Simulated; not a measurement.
`O[CH2][Al]([SH])[Br]` + `NBO` → `OBNCO` + `[SH][AlH][Br]`  (substitution at a C–Al bond)

Gas-phase electronic energies from the program, PBE0-D4/def2-TZVP geometries. CBS: MP2 limit from def2 TZ/QZ plus the TZ coupled-cluster correction, frozen cores. This one scheme is used for every species. Functionals use def2-TZVPP. For Br outer-core shells are correlated without core-valence functions, which leaves a few kJ/mol of doubt a bond. Scalar relativity is left out up to krypton. One conformer a species, not always the lowest.

| level | ΔE (kJ/mol) |
| --- | --- |
| PBE-D4 | 23.6 |
| B2PLYP | 22.3 |
| PBE | 22.5 |
| r2SCAN | 23.2 |
| PBE0 | 21.4 |
| MP2/def2-QZVPP | 26.1 |
| SCS-MP2/def2-QZVPP | 23.0 |
| MP2/CBS(def2) | 27.8 |

(1) What does CCSD(T)/CBS give? (An estimate is asked.)

Largest T1 diagnostic among the species: 0.012.

## Answers

(1) The calculation gave: +24.4 kJ/mol. The listed levels differ from it by -0.8, -2.1, -1.9, -1.2, -3.0, 1.7, -1.4, 3.4 kJ/mol.

In def2-TZVPP, CCSD(T) changes the Hartree–Fock value by +7.3 kJ/mol (the triples alone add −0.0 kJ/mol) and MP2 changes it by +10.6 kJ/mol.

CCSD(T)/CBS has its own doubt, a few kJ/mol and more with outer-core shells, so smaller differences from it don't rank the levels.

Wall-clock times of runs on species here (5 to 11 atoms): PBE-D4/def2-TZVPP single point (4 runs), 1.5 to 2.8 s each; PBE0-D4/def2-TZVP vibrational analysis (3 runs), 40 s to 2 min each. They ran on 2 to 4 threads of AMD EPYC 7R13 (where recorded). Some hosts were shared with other jobs. The program was a development build.
